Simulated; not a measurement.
One change: `OC1(Cl)C[SiH2]1` becomes `OC1(S)C[SiH2]1`.

PBE0-D4/def2-TZVP geometries, multiplicity 1. Each molecule was computed in one conformer, which needn't be the lowest.

```csv
property,`OC1(Cl)C[SiH2]1`
HOMO energy (ωB97M-V/def2-TZVPP) / eV,-9.30
HOMO energy (PBE0/def2-TZVPP) / eV,-7.14
LUMO energy (PBE/def2-TZVPP) / eV,-1.19
HOMO energy (B3LYP/def2-TZVPP) / eV,-6.94
HOMO energy (PBE/def2-TZVPP) / eV,-5.96
LUMO energy (ωB97M-V/def2-TZVPP) / eV,1.36
```

**Question.** Give the same properties after the change, and the shifts. (Best estimate.)

**Answer.** The program gave:
```tsv
property	`OC1(S)C[SiH2]1`	shift
HOMO energy (ωB97M-V/def2-TZVPP) / eV	-8.83	0.47
HOMO energy (PBE0/def2-TZVPP) / eV	-6.70	0.44
LUMO energy (PBE/def2-TZVPP) / eV	-1.04	0.15
HOMO energy (B3LYP/def2-TZVPP) / eV	-6.49	0.45
HOMO energy (PBE/def2-TZVPP) / eV	-5.56	0.40
LUMO energy (ωB97M-V/def2-TZVPP) / eV	1.50	0.14
```

With PBE0 the HOMO rises by 0.44 eV and the LUMO rises by 0.16 eV, so the gap narrows by about 0.28 eV. PBE moves the HOMO by 0.40 eV and ωB97M-V by 0.47 eV. The zero-point energy changes by 22.9 kJ/mol with +3 modes.

Positive LUMOs are unbound, so they and the gaps depend on the basis.

B3LYP here is the variant with VWN-RPA as its local correlation; programs differ in this.

Wall-clock times of runs on species here (10 to 11 atoms): PBE0-D4/def2-TZVPP single point (2 runs), 3 to 3.9 s each; PBE0-D4/def2-TZVP vibrational analysis (2 runs), 2.4 to 3.1 min each. They ran on 4 threads of Arm Neoverse V1 or Arm Neoverse V2. The hosts were shared, so the times are rough. The program was a development build.
